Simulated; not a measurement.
The mercury ion Hg4+, 76 electrons, occupied as [Xe] 4f14 5d8. Method: scalar-relativistic Kohn-Sham, SCAN, spin-unpolarised, spherical densities, finite nucleus; meta-GGA in the generalised Kohn-Sham scheme; Fermi nuclear charge, rms radius 5.4648 fm; computed with a radial shooting solver on a logarithmic mesh with Libxc functionals.

Normalised radial functions P(r) = r R(r), r in bohr:

r,4f,5p
0.001452,0.0000,0.0048
0.001936,0.0000,0.0076
0.002562,0.0000,0.0121
0.003389,0.0000,0.0190
0.004485,0.0000,0.0297
0.005934,0.0000,0.0461
0.007851,0.0001,0.0702
0.01039,0.0002,0.1046
0.01385,0.0005,0.1521
0.01833,0.0013,0.2083
0.02426,0.0036,0.2655
0.03209,0.0093,0.3031
0.04246,0.0231,0.2871
0.05618,0.0550,0.1791
0.07434,0.1228,-0.0338
0.09915,0.2580,-0.2967
0.1312,0.4816,-0.4303
0.1736,0.7975,-0.2641
0.2297,1.1533,0.1914
0.3039,1.4220,0.5934
0.4021,1.4682,0.5006
0.532,1.2497,-0.1473
0.7096,0.8569,-0.8997
0.9388,0.4693,-1.1670
1.242,0.2000,-0.9091
1.644,0.0614,-0.4618
2.175,0.0128,-0.1518
2.877,0.0015,-0.0287
3.807,0.0001,-0.0027

4f: eigenvalue -148.12 eV, 0 radial nodes, <r> = 0.482 bohr, 90 % of the charge inside 0.770 bohr. 5p: eigenvalue -118.27 eV, 3 radial nodes at r = 0.0716, 0.207, 0.505 bohr, <r> = 1.03 bohr, 90 % of the charge inside 1.48 bohr.

Timing: the calculation behind this took 0.12 s of wall time on one thread (processor not recorded).
